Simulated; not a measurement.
An input meant for InO₃H₃ (charge 0, singlet; atoms displaced at random, 0.03 Å in each coordinate).

```yaml
crystal:
  periodic: [false, false, false]
  atoms:
    - {symbol: In, position_ang: [-0.212650, -0.044296, 0.089672]}
    - {symbol: O, position_ang: [-1.242996, -1.372081, -0.871626]}
    - {symbol: O, position_ang: [1.676007, 0.637914, -0.305972]}
    - {symbol: O, position_ang: [-1.006880, 0.840580, 1.769394]}
    - {symbol: H, position_ang: [-0.475308, 1.518161, 2.154210]}
    - {symbol: H, position_ang: [-0.721979, -1.662716, -1.662278]}
    - {symbol: H, position_ang: [1.985438, 0.180600, -1.106555]}
basis:
  gaussian: {orbitals: STO-3G, final_grid: {core_spheres: 5, valence_spheres: 4, degree: 11}}
magnetization: {spin_polarized: true, initial_magnetization: 8}
hamiltonian: {xc: {name: B2GP-PLYP}}
scf: {omitted_lower_state_checks: [starts]}
```

```sh
$ dft run in.yaml --threads 4 --pin off --events-out ev --progress --plain --max-ram 3916MiB
```

Shortened log:

```
Functional definition: B2GP-PLYP
626 factors; integrals over basis functions are off by at most 7.1e-5 eV
mean field evaluation 1: about -160737.2726 eV, gradient 1.3e1 eV
mean field evaluation 2: about -160737.5402 eV, gradient 1.3e1 eV
mean field evaluation 4: about -160741.1217 eV, gradient 3.8e0 eV
mean field evaluation 8: about -160742.1339 eV, gradient 4.1e-1 eV
mean field evaluation 16: about -160742.1404 eV, gradient 4.7e-2 eV
mean field -160742.14441055 eV, -5907.1648521490 hartree, gradient 3.8e-7 eV, S^2 20.004399; 0 other end points of the search recorded, 0 dependent functions left out
21 core orbitals not correlated: weight in the atoms' cores, before any rotation towards them, 1.000 or more for the frozen orbitals, at most 0.000 for the correlated occupied ones
reference -160742.14456752 eV, -5907.1648579176 hartree; 21, 13 occupied and 3, 11 virtual orbitals, 626 factors
second order -2.19526263 eV of doubles, -0.00000000 eV of singles
Total energy: -160742.93486207 eV, -5907.1939007066 hartree
Checks for a lower state left out: starts
```

Problem. What is wrong with this run?

Solution. The spin is set far too high (8 unpaired electrons typed, 0 in the singlet as meant). The calculation finished and met its thresholds. The result belongs to that input, not to the species as meant.

Timing: the run behind this (7 atoms in its input) took 2.2 s (wall time) on 4 threads of Arm Neoverse V2. The host was shared with other jobs. The program was a development build.
